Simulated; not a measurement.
Relaxation of F2H4Si3 (drawn as F[Si]1(F)[SiH2][SiH2]1). Method: PBE0/def2-TZVP, restricted.

Input:
```yaml
crystal:
  periodic: [false, false, false]
  atoms:
    - { symbol: F, position_ang: [1.9246, -0.6887, 1.5374] }
    - { symbol: F, position_ang: [2.1133, -0.4881, -1.3557] }
    - { symbol: Si, position_ang: [-0.9597, -0.8829, -0.1239] }
    - { symbol: Si, position_ang: [-0.3429, 1.2626, 0.0653] }
    - { symbol: Si, position_ang: [1.1985, -0.3493, 0.0539] }
    - { symbol: H, position_ang: [-1.3721, -1.2692, -1.4814] }
    - { symbol: H, position_ang: [-1.5407, -1.4487, 1.1026] }
    - { symbol: H, position_ang: [-0.5947, 1.8424, 1.3929] }
    - { symbol: H, position_ang: [-0.4262, 2.0219, -1.1911] }
basis:
  gaussian: { orbitals: def2-TZVP }
hamiltonian:
  xc: pbe0
magnetization:
  spin_polarized: false
relax:
  f_tol: 0.004
  max_steps: 150
  escape_saddle: false
```

Output:

```
[...]
integrals: 0.13 GiB planned
1292 factors; their error is unknown
mean field: 1.08 GiB planned
mean field evaluation 1: about -29118.3323 eV, gradient 4.3e1 eV
mean field evaluation 2: about -29114.9853 eV, gradient 6.7e1 eV
mean field evaluation 4: about -29121.2045 eV, gradient 1.6e0 eV
mean field evaluation 8: about -29121.2131 eV, gradient 4.6e-2 eV
mean field evaluation 16: about -29121.3339 eV, gradient 2.2e-4 eV
mean field -29121.33391120 eV, -1070.1892820875 hartree, gradient 1.5e-5 eV, S^2 0.000000; 0 other end points of the search recorded, 0 dependent functions left out
the calculation of the forces begins
reference -29121.33394550 eV, -1070.1892833480 hartree; 32, 32 occupied and 165, 165 virtual orbitals, 1292 factors
relax step   1: F+E_penalty+E_count = -29121.33391120 eV  Δ(F+E_penalty+E_count) = +0.000e0 eV  max|allowed force component| = 2.802e0 eV/Å  Δτ_max = 0.0000 Å  (29 SCF iters, accepted)
these checks for a lower state are left out or cut short: starts, cluster_reference, orbital_swaps, neighbouring_geometries, increment
integrals: 0.13 GiB planned
1292 factors; their error is unknown
mean field: 1.07 GiB planned
mean field -29121.84767293 eV, -1070.2081624827 hartree, gradient 2.7e-5 eV, S^2 0.000000; 0 other end points of the search recorded, 0 dependent functions left out
the calculation of the forces begins
reference -29121.84770800 eV, -1070.2081637715 hartree; 32, 32 occupied and 165, 165 virtual orbitals, 1292 factors
relax step   2: F+E_penalty+E_count = -29121.84767293 eV  Δ(F+E_penalty+E_count) = -5.138e-1 eV  max|allowed force component| = 1.742e0 eV/Å  Δτ_max = 0.1686 Å  (29 SCF iters, accepted)
these checks for a lower state are left out or cut short: starts, cluster_reference, orbital_swaps, neighbouring_geometries, increment
integrals: 0.13 GiB planned
1292 factors; their error is unknown
mean field: 1.08 GiB planned
mean field evaluation 32: about -29121.9963 eV, gradient 1.5e-5 eV
mean field -29121.99628127 eV, -1070.2136237386 hartree, gradient 1.5e-5 eV, S^2 0.000000; 0 other end points of the search recorded, 0 dependent functions left out
the calculation of the forces begins
reference -29121.99631674 eV, -1070.2136250422 hartree; 32, 32 occupied and 165, 165 virtual orbitals, 1292 factors
relax step   3: F+E_penalty+E_count = -29121.99628127 eV  Δ(F+E_penalty+E_count) = -1.486e-1 eV  max|allowed force component| = 4.178e-1 eV/Å  Δτ_max = 0.0649 Å  (31 SCF iters, accepted)
these checks for a lower state are left out or cut short: starts, cluster_reference, orbital_swaps, neighbouring_geometries, increment
integrals: 0.13 GiB planned
1292 factors; their error is unknown
mean field: 1.07 GiB planned
mean field -29122.00899730 eV, -1070.2140910443 hartree, gradient 9.1e-6 eV, S^2 0.000000; 0 other end points of the search recorded, 0 dependent functions left out
the calculation of the forces begins
reference -29122.00903281 eV, -1070.2140923491 hartree; 32, 32 occupied and 165, 165 virtual orbitals, 1292 factors
relax step   4: F+E_penalty+E_count = -29122.00899730 eV  Δ(F+E_penalty+E_count) = -1.272e-2 eV  max|allowed force component| = 2.922e-1 eV/Å  Δτ_max = 0.0305 Å  (30 SCF iters, accepted)
these checks for a lower state are left out or cut short: starts, cluster_reference, orbital_swaps, neighbouring_geometries, increment
integrals: 0.13 GiB planned
1292 factors; their error is unknown
mean field: 1.08 GiB planned
mean field -29122.01203218 eV, -1070.2142025738 hartree, gradient 2.5e-5 eV, S^2 0.000000; 0 other end points of the search recorded, 0 dependent functions left out
the calculation of the forces begins
reference -29122.01206767 eV, -1070.2142038782 hartree; 32, 32 occupied and 165, 165 virtual orbitals, 1292 factors
relax step   5: F+E_penalty+E_count = -29122.01203218 eV  Δ(F+E_penalty+E_count) = -3.035e-3 eV  max|allowed force component| = 5.898e-2 eV/Å  Δτ_max = 0.0236 Å  (29 SCF iters, accepted)
these checks for a lower state are left out or cut short: starts, cluster_reference, orbital_swaps, neighbouring_geometries, increment
integrals: 0.13 GiB planned
1292 factors; their error is unknown
mean field: 1.08 GiB planned
mean field -29122.01263808 eV, -1070.2142248403 hartree, gradient 8.6e-6 eV, S^2 0.000000; 0 other end points of the search recorded, 0 dependent functions left out
the calculation of the forces begins
reference -29122.01267356 eV, -1070.2142261443 hartree; 32, 32 occupied and 165, 165 virtual orbitals, 1292 factors
relax step   6: F+E_penalty+E_count = -29122.01263808 eV  Δ(F+E_penalty+E_count) = -6.059e-4 eV  max|allowed force component| = 4.694e-3 eV/Å  Δτ_max = 0.0062 Å  (31 SCF iters, accepted)
these checks for a lower state are left out or cut short: starts, cluster_reference, orbital_swaps, neighbouring_geometries, increment
integrals: 0.13 GiB planned
1292 factors; their error is unknown
mean field: 1.08 GiB planned
mean field -29122.01264920 eV, -1070.2142252489 hartree, gradient 7.5e-5 eV, S^2 0.000000; 0 other end points of the search recorded, 0 dependent functions left out
the calculation of the forces begins
reference -29122.01268469 eV, -1070.2142265530 hartree; 32, 32 occupied and 165, 165 virtual orbitals, 1292 factors
relax step   7: F+E_penalty+E_count = -29122.01264920 eV  Δ(F+E_penalty+E_count) = -1.112e-5 eV  max|allowed force component| = 1.221e-3 eV/Å  Δτ_max = 0.0014 Å  (21 SCF iters, accepted)
integrals: 0.13 GiB planned
1292 factors; their error is unknown
mean field: 1.08 GiB planned
mean field evaluation 64: about -29121.8921 eV, gradient 1.7e-1 eV
mean field -29122.01264920 eV, -1070.2142252489 hartree, gradient 7.5e-5 eV, S^2 0.000000; 1 other end points of the search recorded, 0 dependent functions left out
the calculation of the forces begins
reference -29122.01268469 eV, -1070.2142265530 hartree; 32, 32 occupied and 165, 165 virtual orbitals, 1292 factors
Total energy: -29122.01268469 eV, -1070.2142265530 hartree
Atom 0 at     2.079713    -0.718754     1.372376 Å, force    -0.000145     0.000004    -0.000152 eV/Å
Atom 1 at     2.246014    -0.541736    -1.177760 Å, force    -0.000160     0.000020     0.000089 eV/Å
Atom 2 at    -0.967729    -0.961356    -0.129864 Å, force    -0.001183     0.000315     0.000013 eV/Å
Atom 3 at    -0.308198     1.333152     0.072464 Å, force    -0.001221     0.000440    -0.000167 eV/Å
Atom 4 at     1.258253    -0.366657     0.056613 Å, force    -0.000105     0.000009     0.000163 eV/Å
Atom 5 at    -1.515542    -1.405786    -1.437634 Å, force     0.000620    -0.000206     0.000984 eV/Å
Atom 6 at    -1.676102    -1.576579     1.022359 Å, force     0.000876    -0.000009    -0.001037 eV/Å
Atom 7 at    -0.638412     2.033430     1.340708 Å, force     0.000765    -0.000203    -0.000858 eV/Å
Atom 8 at    -0.477896     2.204285    -1.119263 Å, force     0.000552    -0.000370     0.000966 eV/Å
Dipole moment:    -0.356105     0.103757    -0.016018 e Å
```

Vibrations at the relaxed geometry, end of the output:

```
Atom 0 at     2.079713    -0.718754     1.372377 Å, force    -0.000143     0.000004    -0.000151 eV/Å
Atom 1 at     2.246014    -0.541736    -1.177760 Å, force    -0.000160     0.000018     0.000091 eV/Å
Atom 2 at    -0.967729    -0.961356    -0.129864 Å, force    -0.001183     0.000313     0.000015 eV/Å
Atom 3 at    -0.308198     1.333152     0.072464 Å, force    -0.001222     0.000443    -0.000164 eV/Å
Atom 4 at     1.258253    -0.366657     0.056613 Å, force    -0.000105     0.000011     0.000159 eV/Å
Atom 5 at    -1.515542    -1.405786    -1.437634 Å, force     0.000620    -0.000206     0.000982 eV/Å
Atom 6 at    -1.676102    -1.576579     1.022359 Å, force     0.000877    -0.000009    -0.001037 eV/Å
Atom 7 at    -0.638412     2.033431     1.340708 Å, force     0.000765    -0.000204    -0.000860 eV/Å
Atom 8 at    -0.477896     2.204285    -1.119263 Å, force     0.000552    -0.000370     0.000966 eV/Å
Dipole moment:    -0.356104     0.103756    -0.016018 e Å
Vibrations: 20.57 92.52 232.55 243.10 252.97 262.44 362.46 389.49 478.59 541.77 568.52 628.20 630.01 856.40 880.87 910.63 941.76 2210.78 2211.84 2234.67 2240.85 cm⁻¹, zero-point energy 1.065706 eV
```

Outcome: the intended bonds are there; minimum. Bonds are judged by distance (1.2 times the sum of covalent radii, 1.32 for bridging hydrogen, 1.5 where pieces are held stiffly; atoms across a flat four-ring of two O, N, S or halogen bridges, and doubly bridged s-block atoms, are not joined).
